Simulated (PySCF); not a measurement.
One group Y is varied and pulled off as a radical: Y-Sn(OCH3)3. Isolated molecules, 0 K electronic values unless said otherwise. Each species was relaxed from one start; no search for lower structures was made at this level. In the def2 sets, heavy atoms carry core potentials. Strings in code marks are SMILES.

Method: CAM-B3LYP-D3(BJ)/def2-SVP // PBE0-D3(BJ)/def2-SVP in PySCF 2.14.0. All candidates: neutral, multiplicity 1. Delta-SCF ions had no search for a lower state. 

| Quantity | Result |
|---|---|
| LUMO | 0.18 eV |
| HOMO–LUMO gap | 9.28 eV |
| vertical ionisation energy (Delta-SCF) | 9.80 eV |

Q: Identify which member has these values.
(A) `C[O][Sn]([CH2]C(F)(F)F)([O]C)[O]C`
(B) `C[O][Sn]([CH2]c1ccccc1)([O]C)[O]C`
(C) `C[CH2][Sn]([O]C)([O]C)[O]C`
(D) `C[O][Sn]([O]C)([O]C)[CH]1CCCC1`

A: A, `C[O][Sn]([CH2]C(F)(F)F)([O]C)[O]C`. The others give `C[O][Sn]([O]C)([O]C)[CH]1CCCC1`: 0.51 eV, 9.16 eV, 9.24 eV; `C[CH2][Sn]([O]C)([O]C)[O]C`: 0.58 eV, 9.29 eV, 9.40 eV; `C[O][Sn]([CH2]c1ccccc1)([O]C)[O]C`: 0.14 eV, 8.21 eV, 8.62 eV
